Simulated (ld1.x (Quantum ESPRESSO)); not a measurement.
## Li (Z = 3): excitation energies, all-electron against TM

| Item | Value |
| --- | --- |
| Element | Li (Z = 3) |
| Generator | ld1.x (Quantum ESPRESSO) 7.5 |
| Type | norm-conserving Troullier–Martins (Kleinman–Bylander form) |
| Functional | PBE |
| Relativity | non-relativistic |
| Frozen core | none |
| Valence charge | 3 |
| Reference configuration | 1s2 2s1 2p0 |
| Partial waves | 2p (bound, empty): rc 4.20 bohr; 1s (bound): rc 0.55 bohr |
| Local potential | the s channel |
| Core correction | none |

Occupied shells without a wave of their own: 2s. They enter only through the test configuration that unscreens the potential.

Energies are relative to the spin-unpolarised reference configuration 1s2 2s1 2p0; without spin polarisation the order of configurations can differ from experiment.

| valence configuration | charge | ΔE all-electron (eV) | error AE − PS (meV) |
| --- | --- | --- | --- |
| 1s2 2s0 2p0 | +1 | 5.296 | +6.1 |
| 1s2 2s0.5 2p0 | +0.5 | 2.049 | +2.3 |
| 1s2 2s0 2p1 | 0 | 1.787 | +11 |
| 1s1 2s1 2p0 | +1 | 68.402 | +44 |

Levels in the configuration 1s2 2s0 2p0:

| level | all-electron (eV) | pseudo (eV) |
| --- | --- | --- |
| 1s | -60.409 | -60.396 |

Cost: the run behind this needed 0.62 s of wall time on one thread (processor not recorded).
